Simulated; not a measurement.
Geometry (Å), basis def2-TZVPD:
```xyz
1

Bi     0.00000     0.00000     0.00000
```

Output of a run of the program:

```
Functional definition: wB97X
integrals: 0.02 GiB planned
399 factors; their error is unknown
integrals: 0.05 GiB planned
96 factors; integrals over basis functions are off by at most 9.9e-5 eV
mean field: 0.21 GiB planned
mean field evaluation 1: about -5840.9721 eV, gradient 8.7e0 eV
mean field evaluation 2: about -5841.3254 eV, gradient 6.0e0 eV
mean field evaluation 4: about -5841.4430 eV, gradient 1.9e-1 eV
mean field evaluation 8: about -5841.5206 eV, gradient 4.0e-3 eV
mean field evaluation 16: about -5838.0693 eV, gradient 6.5e0 eV
mean field evaluation 32: about -5838.9177 eV, gradient 8.6e-3 eV
mean field -5841.52057299 eV, -214.6719215326 hartree, gradient 3.5e-5 eV, S^2 2.003485; 2 other end points of the search recorded, 0 dependent functions left out
reference -5841.52056251 eV, -214.6719211475 hartree; 13, 11 occupied and 43, 45 virtual orbitals, 399 factors
Total energy: -5841.52056251 eV, -214.6719211475 hartree
```

**Question.** Write an input that produces this run.

**Answer.** Several could match; the one computed here: 
Input:
```yaml
crystal:
  periodic: [false, false, false]
  atoms:
    - {symbol: Bi, position_ang: [0.00000000, 0.00000000, 0.00000000]}
basis:
  gaussian:
    orbitals: def2-TZVPD
hamiltonian:
  xc: {name: wB97X}
total_charge: -1
magnetization: {spin_polarized: true, initial_magnetization: 2}
scf: {lower_state_search: full}
```
